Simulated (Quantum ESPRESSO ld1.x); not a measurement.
Species: Md5+. Configuration: [Rn] 5f10 (the NIST ground configuration). Calculated with ld1.x of Quantum ESPRESSO 7.5: Dirac Kohn-Sham, revPBE, spin-unpolarised, spherical densities, point nucleus; open shells fill j = l - 1/2 first.

Unscreened Slater integrals over Kohn-Sham orbitals (eV). Large and small components are both included.

integral,value
"F0(5f7/2,5f7/2)",25.060
"F2(5f7/2,5f7/2)",12.623
"F4(5f7/2,5f7/2)",8.3131
"F6(5f7/2,5f7/2)",6.1312
"F0(5f7/2,5f5/2)",25.347
"F2(5f7/2,5f5/2)",12.765
"F4(5f7/2,5f5/2)",8.4088
"G2(5f7/2,5f5/2)",12.742
"G4(5f7/2,5f5/2)",8.3960
"G6(5f7/2,5f5/2)",6.1941
"F0(5f7/2,6p3/2)",18.776
"F2(5f7/2,6p3/2)",7.9369
"G2(5f7/2,6p3/2)",4.4776
"G4(5f7/2,6p3/2)",3.4438
"F0(5f7/2,6p1/2)",20.976
"G4(5f7/2,6p1/2)",4.9838
"F0(5f5/2,5f5/2)",25.644
"F2(5f5/2,5f5/2)",12.922
"F4(5f5/2,5f5/2)",8.5170
"F0(5f5/2,6p3/2)",18.877
"F2(5f5/2,6p3/2)",7.8412
"G2(5f5/2,6p3/2)",4.2610
"G4(5f5/2,6p3/2)",3.3030
"F0(5f5/2,6p1/2)",21.121
"G2(5f5/2,6p1/2)",6.5137
"F0(6p3/2,6p3/2)",16.290
"F2(6p3/2,6p3/2)",8.9922
"F0(6p3/2,6p1/2)",17.401
"G2(6p3/2,6p1/2)",8.7526
"F0(6p1/2,6p1/2)",18.923

Timing: the calculation behind this needed 1 s of wall time on one thread (processor not recorded).
